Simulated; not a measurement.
Computed with an electronic-structure code on PBE0-D4/def2-TZVP structures; ΔE is electronic, products minus reactants. CBS: MP2 limit from def2 TZ/QZ plus the TZ coupled-cluster correction, frozen cores. This one scheme is used for every species. Functionals use def2-TZVPP. HSE06 is defined as in plane-wave codes. One conformer a species, not always the lowest.

`CO[SiH2]Cl` + `NBO` → `NBO[SiH2]Cl` + CH₃OH  (ligand exchange at the Si–O bond)

```tsv
level	ΔE (kcal/mol)	difference from CCSD(T)/CBS
revPBE-D4	1.1	0.8
BLYP-D4	0.9	0.6
B97M-V	0.4	0.1
HSE06-D4	0.6	0.3
BHLYP-D4	0.1	-0.2
CAM-B3LYP-D4	0.6	0.3
BLYP	0.8	0.5
PBE0	0.6	0.3
BHLYP	0.1	-0.2
LC-ωPBE	0.8	0.5
RPA@PBE/def2-TZVPP	0.1	-0.2
MP2/def2-SVP	1.3	1.0
MP2/def2-TZVPP	0.6	0.3
SCS-MP2/def2-TZVPP	0.4	0.1
CCSD/def2-TZVPP	0.1	-0.2
CCSD/CBS(def2)	0.1	-0.2
CCSD(T)/CBS	0.3	0
```

Q: What do rigid-rotor, harmonic-oscillator terms from PBE0-D4/def2-TZVP frequencies (298.15 K, 1 bar) make of the CCSD(T)/CBS value? (Best estimate.)

A: The calculation gave: ΔZPE = -0.2 kcal/mol, ΔH = +0.3 kcal/mol, ΔS = 5 J/(mol·K), ΔG = -0.1 kcal/mol. Modes under 50 cm⁻¹ make the entropy rough.

Largest T1 diagnostic among the species: 0.012.

At CCSD(T), def2-SVP lies +0.7 kcal/mol from the extrapolated value and def2-TZVPP +0.0 kcal/mol. In def2-TZVPP, CCSD(T) changes the Hartree–Fock value by +0.9 kcal/mol (the triples alone add +0.2 kcal/mol) and MP2 changes it by +1.2 kcal/mol. Leaving LDA and LC-ωPBE aside and taking each functional with its dispersion term where it has one, the values spread over 1.0 kcal/mol, from BHLYP-D4 to revPBE-D4.

CCSD(T)/CBS has its own doubt, a few kJ/mol and more with outer-core shells, so smaller differences from it don't rank the levels.

Wall times of runs on species here (6 to 10 atoms): BLYP-D4/def2-TZVPP single point (4 runs), 1.2 to 3.3 s each; revPBE-D4/def2-TZVPP single point (4 runs), 1.1 to 3.1 s each; PBE0-D4/def2-TZVPP single point (4 runs), 1.2 to 5.5 s each; B3LYP-D4/def2-TZVPP single point (4 runs), 1.6 to 4.5 s each; B97M-V/def2-TZVPP single point (4 runs), 3.8 to 15 s each; PBE0-D4/def2-TZVP vibrational analysis (4 runs), 29 s to 3.3 min each. They ran on 2 to 4 threads of Arm Neoverse V1 (where recorded). Some hosts were shared, and the program was a development build.
